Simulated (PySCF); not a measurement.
ECD: `InChI=1S/C6H11FS/c1-4(5(2)7)6(3)8/h4-5H,1-3H3/t4-,5+/m1/s1`

Geometry (Å), atoms numbered from 1 in this order:
```xyz
19

C     2.0692    0.4320   -1.0873
C     1.4019    0.7664    0.1945
S     1.9117    2.0003    1.1235
C     0.1851   -0.0168    0.6082
C     0.2835   -1.5069    0.2835
C    -1.0544    0.6328   -0.0516
C    -2.3740    0.1112    0.4926
F    -1.0188    0.4046   -1.4156
H     2.8386    1.1645   -1.3170
H     1.3359    0.4038   -1.8935
H     2.5277   -0.5557   -1.0294
H     0.0563    0.1171    1.6870
H     0.2188   -1.6756   -0.7880
H     1.2252   -1.9078    0.6504
H    -0.5231   -2.0494    0.7693
H    -0.9954    1.7230    0.0682
H    -2.4186    0.2677    1.5659
H    -2.4833   -0.9474    0.2744
H    -3.1960    0.6454    0.0220
```

Level of theory: PySCF 2.14.0, TDDFT CAM-B3LYP/def2-SVPD circular dichroism and optical rotation, one conformer, gas phase. Geometry: GFN2-xTB.

The molecule is flexible and this is one conformer; a measurement averages over conformers. States above about 7.7 eV (minus the energy of the highest occupied orbital) lie near or above the ionisation threshold and depend on the basis.

(1) What are the CIP labels of the stereocentres?

(2) List the lowest 16 singlet excitations with oscillator and rotatory strengths.

## Answers

(1) C4 R, C6 S.

(2) Rotatory strengths R in 10⁻⁴⁰ esu² cm², velocity form and length form (origin at the centre of mass); f in length form.
| state | E (eV) | λ (nm) | f | R (velocity) | R (length) | main |
| --- | --- | --- | --- | --- | --- | --- |
| 1 | 2.55 | 487 | 6e-05 | +5.6 | +5.3 | HOMO→LUMO 0.99 |
| 2 | 5.61 | 221 | 0.261 | +1.2 | +1.5 | HOMO−1→LUMO 0.94 |
| 3 | 6.10 | 203 | 0.063 | +15.3 | +16.9 | HOMO→LUMO+1 0.68, HOMO→LUMO+3 0.10 |
| 4 | 6.19 | 200 | 0.013 | -64.0 | -65.5 | HOMO−2→LUMO 0.64, HOMO−3→LUMO 0.15 |
| 5 | 6.57 | 189 | 0.014 | +8.1 | +8.2 | HOMO→LUMO+4 0.47, HOMO→LUMO+3 0.37 |
| 6 | 6.93 | 179 | 0.003 | +16.1 | +15.6 | HOMO−4→LUMO 0.83 |
| 7 | 7.00 | 177 | 0.0009 | -2.6 | -2.2 | HOMO→LUMO+2 0.55, HOMO→LUMO+3 0.14 |
| 8 | 7.05 | 176 | 0.017 | -5.4 | -5.4 | HOMO→LUMO+4 0.34, HOMO→LUMO+3 0.18 |
| 9 | 7.15 | 174 | 0.025 | +9.4 | +9.9 | HOMO−3→LUMO 0.79, HOMO−2→LUMO 0.15 |
| 10 | 7.38 | 168 | 0.053 | +10.9 | +10.2 | HOMO→LUMO+5 0.49, HOMO→LUMO+1 0.15 |
| 11 | 7.71 | 161 | 0.015 | -3.9 | -4.2 | HOMO→LUMO+6 0.47, HOMO→LUMO+8 0.15 |
| 12 | 7.74 | 160 | 0.015 | -13.1 | -12.7 | HOMO−1→LUMO+1 0.70 |
| 13 | 7.84 | 158 | 0.037 | +31.3 | +32.2 | HOMO−5→LUMO 0.69, HOMO−2→LUMO 0.11 |
| 14 | 7.98 | 155 | 0.067 | +2.0 | +3.4 | HOMO→LUMO+7 0.62, HOMO→LUMO+2 0.14 |
| 15 | 8.10 | 153 | 0.030 | +28.1 | +28.3 | HOMO→LUMO+8 0.37, HOMO→LUMO+9 0.14 |
| 16 | 8.27 | 150 | 0.014 | +7.2 | +6.6 | HOMO→LUMO+9 0.65, HOMO→LUMO+8 0.09 |

Among the states computed, the strongest CD band (largest |R|) is state 4. The largest dissymmetry factor in size, g = 4R/(D+G), with D and G the electric and magnetic dipole strengths, is +0.26 for state 1 (velocity form, f = 8e-05), among bands with |R| over 0.5. The mirror image has the same energies and oscillator strengths and all R with the opposite sign.

Run time: the PySCF run behind this (19 atoms in its input) took 5 min (wall time) on one thread of Arm Neoverse V1, with a peak memory of 1.2 GiB. The host was shared with other jobs.
